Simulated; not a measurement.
Correlation energies of CH₆FNSi₂ by basis set

Cartesian coordinates in Å:
```
C 1.706 0.306 -0.362
Si -0.066 0.819 -0.103
N -1.054 -0.501 0.471
Si -2.380 -1.204 -0.357
F -2.798 -2.332 0.734
H 1.774 -0.501 -1.095
H 2.299 1.150 -0.725
H 2.156 -0.041 0.571
H -0.119 1.946 0.867
H -0.826 -0.887 1.382
H -0.690 1.247 -1.383
```

The species carries charge 0 and has multiplicity 1. The bonds changed during the relaxation, so this is another structure than the one it started from. All single points use the PBE0-D4/def2-TZVP geometry. Frozen core, restricted reference. CBS rows extrapolate triple and quadruple zeta; past MP2 they add the triple-zeta difference.

```
     basis     HF (Eh)  MP2 corr.
def2-TZVPP  -773.33126   -0.86114
def2-QZVPP  -773.35923   -0.92907
```

Q: Estimate the CCSD correlation energy and the (T) correction in each basis where they were run (hartree).

A: 
```
     basis  CCSD corr.       (T)
def2-TZVPP    -0.90566  -0.03342
 CBS(def2)    -1.02391     as TZ
```

Wall times of runs on this molecule (11 atoms): PBE0-D4/def2-TZVPP single point, 2.6 s; PBE0-D4/def2-TZVP relaxation, 20 s; MP2/def2-QZVPP single point, 29 s. They ran on 4 threads of Arm Neoverse V2. The hosts were shared with other jobs. The program was a development build.
